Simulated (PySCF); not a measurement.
# Telling isomers of C₆H₉FO₂ apart by NMR

- shieldings: GIAO PBE0/pcSseg-1
- PBE0-D3(BJ)/def2-SVP structure
- code: PySCF
- non-relativistic, one conformer, no solvent, one averaged value for each set of equivalent atoms

Chemical shifts δ = σref − σ; $^{1}$H (31.27 ppm) and $^{13}$C (184.41 ppm) vs TMS, all at this level. Splittings of carbon signals by F and P are missing where no couplings were computed. Where no couplings were computed, multiplicities follow the n + 1 count of equivalent neighbours, and m marks all less simple cases (inequivalent or close neighbours, rings, F or P nearby). Shifts are as computed. Against solution values, carbons near 30 ppm lie about +2 ppm off and those near 130 ppm about +5 ppm. Of 1211 compounds with measured shifts, 218 miss one by over three times the rms of a fit or turn the order of signals round; such compounds aren't used in these exercises.

(1) Tabulate the signals of `C=C[C@@]1(F)COCCO1`, `CO[C@@H]1C=COC[C@H]1F` and their relative energies.

(2) What is the quickest way to tell C=C[C@@]1(F)COCCO1 from CO[C@@H]1C=COC[C@H]1F?

Answers

(1) 
```json
{"SMILES": "C=C[C@@]1(F)COCCO1", "carbon types": "1×C 1×CH 4×CH2", "δC": "142.8, 128.2, 106.7, 73.6, 66.7, 62.6", "δH": "5.98 (m, 1H), 5.94 (m, 1H), 5.62 (m, 1H), 4.44 (m, 1H), 3.71 (m, 1H), 3.54 (m, 1H), 3.52 (m, 1H), 3.37 (m, 1H), 3.09 (m, 1H)", "E rel. (kcal/mol)": "0.0"}
{"SMILES": "CO[C@@H]1C=COC[C@H]1F", "carbon types": "4×CH 1×CH2 1×CH3", "δC": "151.3, 105.7, 91.6, 78.5, 65.7, 59.8", "δH": "6.26 (d, 1H), 4.64 (m, 1H), 4.44 (m, 1H), 3.97 (m, 1H), 3.77 (m, 1H), 3.54 (s, 3H), 3.46 (m, 1H)", "E rel. (kcal/mol)": "3.5"}
```

Energies are electronic energies at PBE0/pcSseg-1 on these geometries, without zero-point or thermal terms, each for the one conformer computed, which needn't be the lowest.

(2) Both give the same number of carbon signals, but DEPT or the intensities differ. The first has a terminal =CH2 carbon at 128.2 ppm, the second an allylic sp3 CH bonded to O at 78.5 ppm. Their most deshielded carbons lie at 142.8 and 151.3 ppm.

Time and hardware: of two timed runs behind this (PBE0/pcSseg-1 NMR shielding; inputs of 18 atoms), the shorter took 60 s of wall time and the longer 82 s, on one thread of Arm Neoverse N1 or Intel Xeon at 2.5 GHz. The hosts were shared, so the times are rough.
